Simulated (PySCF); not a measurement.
Positional isomers: benzothiophene methyl+silyl. Gas-phase values, no solvent. Strings in code marks are SMILES.

Method: PBE-D3(BJ)/def2-TZVP // B3LYP-D3(BJ)/def2-SVP (PySCF). Excitations are Tamm–Dancoff values on a coarser integration grid. The basis has no diffuse functions, so Rydberg states are missing or too high.

```csv
species,S1–T1 gap (TDA) (eV),LUMO (eV),S1 oscillator strength
`Cc1c([SiH3])ccc2ccsc12`,1.02,-1.95,0.070
`Cc1c([SiH3])ccc2sccc12`,1.01,-1.78,0.018
`Cc1c([SiH3])sc2ccccc12`,1.02,-1.95,0.055
`Cc1cc([SiH3])c2ccsc2c1`,1.02,-1.90,0.071
`[SiH3]c1cc2c(scc2)c(c1)C`,0.95,-1.79,0.031
`Cc1cc([SiH3])cc2sccc12`,1.00,-1.95,0.077
`c1([SiH3])cccc2c1cc(C)s2`,0.99,-1.89,0.085
`Cc1sc2c(cc([SiH3])cc2)c1`,0.91,-1.72,0.020
`Cc1cc2ccc([SiH3])cc2s1`,0.95,-1.85,0.060
`Cc1cc2cccc([SiH3])c2s1`,0.96,-1.80,0.046
`Cc1c(cc2c(scc2)c1)[SiH3]`,0.95,-1.72,0.013
`s1c2c(ccc([SiH3])c2cc1)C`,1.02,-1.94,0.102
```
